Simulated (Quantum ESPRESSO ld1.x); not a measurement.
Q: The mean radii <r> (bohr) of the occupied orbitals of an atom or ion are listed with their occupations. Calculated with ld1.x of Quantum ESPRESSO 7.5: scalar-relativistic Kohn-Sham, revPBE, spin-unpolarised, spherical densities, point nucleus.

| orbital | occ. | <r> |
|---|---|---|
| 1s | 2 | 0.01503 |
| 2s | 2 | 0.06321 |
| 2p | 6 | 0.05800 |
| 3s | 2 | 0.1631 |
| 3p | 6 | 0.1659 |
| 3d | 10 | 0.1505 |
| 4s | 2 | 0.3561 |
| 4p | 6 | 0.3810 |
| 4d | 10 | 0.3975 |
| 4f | 14 | 0.4035 |
| 5s | 2 | 0.7499 |
| 5p | 6 | 0.8321 |
| 5d | 5 | 0.9554 |

Name the element and its charge.

A: Z = 86, radon, charge +13: Rn13+ in [Xe] 4f14 5d5. The 1s radius gives Z: for a bare nucleus <r> = (2 gamma + 1)/(2Z) with gamma = sqrt(1 - (Z/c)^2), 0.01487 bohr for Z = 86, and screening makes it slightly larger (0.01503 here). The occupations add up to 73, and the charge is Z minus that.

The calculation behind this took 0.85 s (wall time) on one thread (processor not recorded).
